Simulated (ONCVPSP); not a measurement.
Cutoff test, vanadium, ONCV

V, optimised norm-conserving Vanderbilt (ONCV), made with ONCVPSP 4.0.1 (PBE, scalar-relativistic). Core [Ne] 3s2, reference 3p6 3d3.5 4s1.5. Waves: 4s: rc 3.00 bohr, ncon 4, nbas 7, qcut 1.7 1/bohr, 1 projector; 3p: rc 1.10 bohr, ncon 4, nbas 8, qcut 6.8 1/bohr, 2 projectors, debl 0.7 Ha; 3d: rc 2.45 bohr, ncon 4, nbas 8, qcut 7.3 1/bohr, 1 projector; f scattering state at 0.04 Ha: rc 3.25 bohr, ncon 4, nbas 8, qcut 3.2 1/bohr, 1 projector. Local part: polynomial inside 0.75 bohr (lpopt 4, dvloc0 0 Ha). Core correction: none.

In the p channel the program set the typed energies aside and used -1.546, 0.250 Ha.

**Question.** For each optimised wave give the share of its norm inside rc, the residual kinetic energy above qcut (Ha) and the cutoffs (Ha) for errors of 10, 1, 0.1 and 0.01 mHa per electron.

**Answer.**

```tsv
wave	norm inside rc	residual KE	10 mHa	1 mHa	0.1 mHa	0.01 mHa
4s	0.416	6.7e-03	1.2	6.1	12.5	14.7
3p	0.632	4.3e-04	16.8	21.4	43.8	157.4
p projector 2	0.059	1.2e-04	13.5	18.8	23.6	58.2
3d	0.850	5.0e-07	15.0	18.2	20.8	22.9
f projector 1	0.000	2.2e-07	0.0	0.1	0.2	0.5
```

The occupied waves need 21 Ha and 44 Ha for 1 and 0.1 mHa. Rows with under 1 % of the norm inside rc give no meaningful cutoff. Note: ghosts flagged at negative energy: s at -154.3 eV; GHOST(+) flagged for f at 4.3 eV. A true bound ghost makes a file unfit for plane-wave use. 1 of 4 tests not solved or not reliable.

Timing: the ONCVPSP run behind this took 4.1 s (wall time) on one thread (processor not recorded).
